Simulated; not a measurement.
Results of a calculation; reference values are marked as such.
Isoelectronic series with 29 electrons, each ion in its NIST ground configuration. Code: a radial shooting solver on a logarithmic mesh with Libxc functionals. Model: scalar-relativistic Kohn-Sham, PBEsol, spin-polarised, spherical densities, point nucleus; open shells are filled with parallel spins first (spin-orbit coupling, left out, can overturn this in heavy ions). Total energies (hartree) and orbital eigenvalues (eV) (* marks an orbital that is empty in some or all of the ions):

| ion | configuration | E (hartree) | 4s down* | 3d down | 4s up |
|---|---|---|---|---|---|
| Cu | [Ar] 3d10 4s1 | -1653.50012 | -3.9703 | -4.8996 | -5.0298 |
| Ge3+ | [Ar] 3d10 4s1 | -2095.19075 | -39.3527 | -62.9267 | -41.1970 |
| Br6+ | [Ar] 3d10 4s1 | -2595.06079 | -94.5397 | -155.9056 | -96.9813 |
| Sr9+ | [Ar] 3d10 4s1 | -3153.32396 | -167.2044 | -279.0241 | -170.1841 |
| Nb12+ | [Ar] 3d10 4s1 | -3770.52620 | -256.7645 | -430.9142 | -260.2533 |
| Ru15+ | [Ar] 3d10 4s1 | -4447.37748 | -363.0712 | -611.0119 | -367.0517 |
| Ag18+ | [Ar] 3d10 4s1 | -5184.71260 | -486.1547 | -819.0445 | -490.6153 |
| Sn21+ | [Ar] 3d10 4s1 | -5983.48129 | -626.1456 | -1054.875 | -631.0781 |
| I24+ | [Ar] 3d10 4s1 | -6844.74870 | -783.2439 | -1318.442 | -788.6422 |
| Ba27+ | [Ar] 3d10 4s1 | -7769.7009 | -957.7059 | -1609.729 | -963.5649 |
| Pr30+ | [Ar] 3d10 4s1 | -8759.6540 | -1149.838 | -1928.751 | -1156.154 |
| Sm33+ | [Ar] 3d10 4s1 | -9816.0656 | -1359.998 | -2275.546 | -1366.767 |
| Tb36+ | [Ar] 3d10 4s1 | -10940.5498 | -1588.593 | -2650.170 | -1595.811 |
| Er39+ | [Ar] 3d10 4s1 | -12134.8953 | -1836.085 | -3052.692 | -1843.750 |
| Lu42+ | [Ar] 3d10 4s1 | -13401.0868 | -2102.998 | -3483.194 | -2111.107 |
| W45+ | [Ar] 3d10 4s1 | -14741.3316 | -2389.920 | -3941.771 | -2398.469 |
| Ir48+ | [Ar] 3d10 4s1 | -16158.0919 | -2697.515 | -4428.525 | -2706.501 |
| Hg51+ | [Ar] 3d10 4s1 | -17654.1239 | -3026.532 | -4943.566 | -3035.952 |
| Rn57+ | [Ar] 3d10 4s1 | -20896.8049 | -3752.346 | -6058.999 | -3762.623 |
| Ac60+ | [Ar] 3d10 4s1 | -22650.9421 | -4151.210 | -6659.649 | -4161.909 |

Estimate the row of Bi54+ ([Ar] 3d10 4s1).

Answer. E (hartree) -19232.5271; 4s down* -3377.821; 3d down -5487.016; 4s up -3387.671.

Time and hardware: 21 timed runs behind this needed 0.21 to 0.28 s of wall time each (median 0.23 s), on one thread (processor not recorded).
